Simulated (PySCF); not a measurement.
Two-component Hartree-Fock for Po(80+) (polonium, charge +80)

Start: [He] 2s2. Calculated with PySCF 2.14 in an even-tempered Gaussian basis (16 s from 18 bohr⁻², ratio 2.6; 14 p from 24 bohr⁻², ratio 2.6; 7 d from 24 bohr⁻², ratio 2.8; 4 f from 450 bohr⁻², ratio 2.8): generalised Hartree-Fock with the X2C-1e Hamiltonian and a Gaussian nucleus; spin-orbit coupling (SO) screened by Boettger's factors.

```
spinor shell  electrons  ε, screened SO (eV)  weight of nominal j (screened SO)  rms radius, screened SO (bohr)
       1s1/2          2            -104269.8                              1.000                          0.0174
       2s1/2          2             -26030.3                              1.000                          0.0678
```

| quantity | screened SO |
| --- | --- |
| E (hartree) | -9738.54823 |
| M_J | 0 |
| ⟨J²⟩ | 0.000 |
| ⟨L²⟩ | 0.000 |
| ⟨S²⟩ | 0.000 |

Breit and QED terms are absent; they matter most for the inner s and p1/2 levels.

Densities and radii are taken from the X2C orbitals without a picture-change correction, which distorts them close to the nucleus.
